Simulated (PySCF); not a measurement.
Order these species by their calculated properties.

All species are isolated and taken at one optimised geometry, non-relativistic unless stated; the electronic structure was computed with PySCF and density fitting.

The conformers computed, where there is a choice (atom-mapped SMILES and torsion angles):
- `[CH3:1][O:2][SiH2:3][O:4][CH2:5][CH2:6][SiH3:7]`: C1–O2–Si3–O4 60°, O2–Si3–O4–C5 -179°, Si3–O4–C5–C6 -54°, O4–C5–C6–Si7 -178°
- `[CH3:1][O:2][Si@@H:3]([CH3:4])[O:5][CH2:6][C:7]#[N:8]`: C1–O2–Si3–C4 60°, O2–Si3–O5–C6 52°, Si3–O5–C6–C7 174°
- `[CH3:1][CH2:2][S:3][CH2:4][CH2:5][S:6][SiH3:7]`: C1–C2–S3–C4 73°, C2–S3–C4–C5 172°, S3–C4–C5–S6 180°, C4–C5–S6–Si7 -179°
- `[CH2:1][NH:2][C@@H:3]1[C@@H:4]2[CH2:5][C@H:6]3[C@@H:7]2[C@@H:8]13`: C1–N2–C3–C4 -150°

Question: Rank by HOMO–LUMO gap, lowest first (PBE0/def2-SVPD at GFN2-xTB geometries).
A. `CCSCCS[SiH3]`
B. `CO[Si@@H](C)OCC#N`
C. `Cc1ccc[n+](C)c1`
D. `[SiH3]CCO[SiH2]OC`

Answer: C (6.05 eV), A (6.34 eV), D (8.31 eV), B (8.41 eV).

By how much do the two ends of that ranking differ?

By 2.36 eV, between `CO[Si@@H](C)OCC#N` and `Cc1ccc[n+](C)c1`.

Question: Rank by electronic spatial extent ⟨r²⟩ about the centre of nuclear charge, highest first (PBE0/def2-SVPD at GFN2-xTB geometries).
A. `CO[SiH2]OCC[SiH3]`
B. `CO[Si@@H](C)OCC#N`
C. `Cc1ccc[n+](C)c1`
D. `C(C)SCCS[SiH3]`

Answer: D (2578 bohr²), A (2085 bohr²), B (1605 bohr²), C (963 bohr²).

Question: Rank by smallest rotational constant, highest first (GFN2-xTB).
A. `[H]/N=C1\C[CH]C=C[C@@H]1C` [radical]
B. `CO[SiH2]OCC[SiH3]`
C. `[CH2]N[C@@H]1[C@@H]2C[C@H]3[C@@H]2[C@H]31` [radical]
D. `CO[Si@@H](C)OCC#N`

Answer: A (1.588 GHz), C (1.535 GHz), D (0.700 GHz), B (0.538 GHz).

By how much do the two ends of that ranking differ?

By 1.050 GHz, between `[H]/N=C1\C[CH]C=C[C@@H]1C` [doublet state] and `CO[SiH2]OCC[SiH3]`.

Question: Rank by HOMO energy, lowest first (PBE0/def2-SVPD at GFN2-xTB geometries).
A. `CO[Si@@H](C)OCC#N`
B. `C(C)SCCS[SiH3]`
C. `Cc1ccc[n+](C)c1`
D. `CO[SiH2]OCC[SiH3]`

Answer: C (-12.56 eV), A (-8.33 eV), D (-8.04 eV), B (-6.42 eV).

Give the two extremes of that set in hartree.

`Cc1ccc[n+](C)c1`: -0.462 Eh; `CCSCCS[SiH3]`: -0.236 Eh.

Question: Rank by lowest triplet excitation (Tamm–Dancoff), highest first (TDA PBE0/def2-SVPD at GFN2-xTB geometries).
A. `CCSCCS[SiH3]`
B. `Cc1ccc[n+](C)c1`
C. `CO[Si@@H](C)OCC#N`
D. `CO[SiH2]OCC[SiH3]`

Answer: D (6.91 eV), C (6.34 eV), A (4.81 eV), B (3.83 eV).

Question: Rank by static isotropic polarisability, lowest first (PBE0/def2-SVPD at GFN2-xTB geometries).
A. `O(C)[Si@@H](C)OCC#N`
B. `c1[n+](cccc1C)C`
C. `O(C)[SiH2]OCC[SiH3]`
D. `S([SiH3])CCSCC`

Answer: B (81.5 au), A (83.4 au), C (97.2 au), D (123.3 au).

Time and hardware: 6 timed runs behind this (inputs of 17 to 19 atoms) needed 31 s to 1.7 min of wall time each (median 61 s), on one thread of various Arm Neoverse and Intel Xeon processors. The hosts were shared, so the times are rough.
